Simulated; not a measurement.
Consider the redistribution: `C[SiH2]BBr` + `FB(F)S` → `C[SiH2]B(F)S` + `FBBr`.

Program: an electronic-structure code. Geometries: PBE0-D4/def2-TZVP. ΔE: electronic, gas phase. CBS: MP2 limit from def2 TZ/QZ plus the TZ coupled-cluster correction, frozen cores. This one scheme is used for every species. DFT in def2-TZVPP. B3LYP here is the variant with VWN-RPA as its local correlation; programs differ in this. For Br outer-core shells are correlated without core-valence functions, which leaves a few kJ/mol of doubt a bond. Scalar relativity is left out up to krypton. Each species was taken in one conformer, which may not be the lowest.

`C[SiH2]BBr`:

Z-matrix (Å, degrees):
```
C
Si 1 1.871
H 1 1.092 2 110.7
H 1 1.092 2 111.0 3 -120.3
H 1 1.092 2 110.7 3 119.4
B 2 2.012 1 114.0 3 -59.7
H 2 1.494 1 110.7 3 179.3
H 2 1.494 1 110.6 3 61.4
Br 6 1.904 2 120.7 1 -0.2
H 6 1.193 2 124.5 1 179.9
```

`FB(F)S`:

Z-matrix (Å, degrees):
```
B
F 1 1.318
S 1 1.800 2 119.2
F 1 1.319 2 118.3 3 -180.0
H 3 1.342 1 94.6 2 -180.0
```

`C[SiH2]B(F)S`:

Cartesian coordinates in Å:
```
C -0.371 0.116 1.463
Si -0.869 -0.343 -0.287
B 0.633 -0.053 -1.622
F 0.447 -0.329 -2.909
S 2.270 0.574 -1.195
H 0.474 -0.488 1.802
H -1.198 -0.051 2.156
H -0.090 1.170 1.529
H -2.044 0.472 -0.713
H -1.281 -1.775 -0.341
H 2.028 0.709 0.117
```

`FBBr`:

Cartesian coordinates in Å:
```
F 1.140 -0.126 0.757
B 0.087 0.144 0.028
Br -1.092 -1.274 -0.454
H -0.135 1.256 -0.331
```

Problem. Is it downhill or uphill in electronic energy at CCSD(T)/CBS, and by how much? (Best estimate.)

Solution. Computed: Nearly level: ΔE = +2.4 kJ/mol.

Problem. What do these levels give: PBE0-D4, B3LYP-D4, ωB97M-V, PBE, r2SCAN, PBE0, B3LYP, HF/def2-TZVPP, CCSD/def2-TZVPP, HF/def2-QZVPP, SCS-MP2/def2-QZVPP, HF/CBS(def2)? (Estimate.)

Solution. Computed: PBE0-D4 0.4, B3LYP-D4 -1.5, ωB97M-V 0.2, PBE -3.7, r2SCAN 0.3, PBE0 1.1, B3LYP -0.4, HF/def2-TZVPP 10.8, CCSD/def2-TZVPP 5.6, HF/def2-QZVPP 10.5, SCS-MP2/def2-QZVPP 2.3, HF/CBS(def2) 10.4 kJ/mol.

Largest T1 diagnostic among the species: 0.013.

From PBE to PBE0 (25 % exact exchange), in def2-TZVPP and without D4, ΔE moves by +4.9 kJ/mol. In def2-TZVPP, CCSD(T) changes the Hartree–Fock value by −7.5 kJ/mol (the triples alone add −2.2 kJ/mol) and MP2 changes it by −8.8 kJ/mol.

Wall-clock times of runs on species here (4 to 11 atoms): PBE0-D4/def2-TZVPP single point (4 runs), 1.2 to 3.3 s each on 2 to 4 threads; CCSD(T)/def2-QZVPP single point (2 runs), 3.7 to 12 s each on one NVIDIA H100 GPU, with 2 threads; B97M-V/def2-TZVPP single point (3 runs), 3.1 to 9.5 s each on 2 to 4 threads; MP2/def2-QZVPP single point (2 runs), 16 to 31 s each on 4 threads; PBE0-D4/def2-TZVP relaxation (4 runs), 8.5 to 38 s each on 2 to 4 threads; PBE0-D4/def2-TZVP vibrational analysis (3 runs), 36 s to 2.4 min each on 2 to 4 threads. They ran on various AMD EPYC, Arm Neoverse and Intel Xeon processors (where recorded). Some hosts and some GPUs were shared, so the times are rough. The program was a development build.
